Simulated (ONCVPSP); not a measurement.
# Cutoff test, Te (Z = 52), ONCV

```json
{
 "Element": "tellurium",
 "Generator": "ONCVPSP 4.0.1",
 "Type": "optimised norm-conserving Vanderbilt (ONCV)",
 "Functional": "LDA (Perdew-Wang 92)",
 "Relativity": "scalar-relativistic",
 "Frozen core": "[Kr]",
 "Valence charge": "16",
 "Reference configuration": "4d10 5s2 5p3 (charge +1)",
 "Partial waves": "5s: rc 1.90 bohr, ncon 5, nbas 10, qcut 3 1/bohr, 2 projectors, debl 3.5 Ha; 5p: rc 1.85 bohr, ncon 4, nbas 8, qcut 4.1 1/bohr, 1 projector; 4d: rc 1.55 bohr, ncon 4, nbas 9, qcut 10.6 1/bohr, 2 projectors, debl 3.7 Ha",
 "Local potential": "polynomial inside 1.05 bohr (lpopt 4, dvloc0 0 Ha)",
 "Core correction": "Teter function fitted to the true core (icmod 2), fcfact 0.3"
}
```

Problem. For each optimised wave give the share of its norm inside rc, the residual kinetic energy above qcut (Ha) and the cutoffs (Ha) for errors of 10, 1, 0.1 and 0.01 mHa per electron.

Solution.

```csv
wave,norm inside rc,residual KE,10 mHa,1 mHa,0.1 mHa,0.01 mHa
5s,0.470,2.0e-02,5.7,42.5,77.1,86.2
s projector 2,0.092,2.1e-01,13.3,33.9,74.0,85.1
5p,0.242,4.0e-04,4.2,7.4,14.3,45.0
4d,0.919,4.0e-07,33.8,40.9,46.2,50.8
d projector 2,0.095,9.9e-07,31.3,39.8,46.3,51.6
```

The occupied waves need 43 Ha and 77 Ha for 1 and 0.1 mHa. Note: ghosts flagged at negative energy: s at -28.7 eV, p at -35.3 eV; no localised positive-energy state flagged. A true bound ghost makes a file unfit for plane-wave use. 2 of 4 tests not solved or not reliable.

Cost: the ONCVPSP run behind this took 2.9 s of wall time on one thread (processor not recorded).
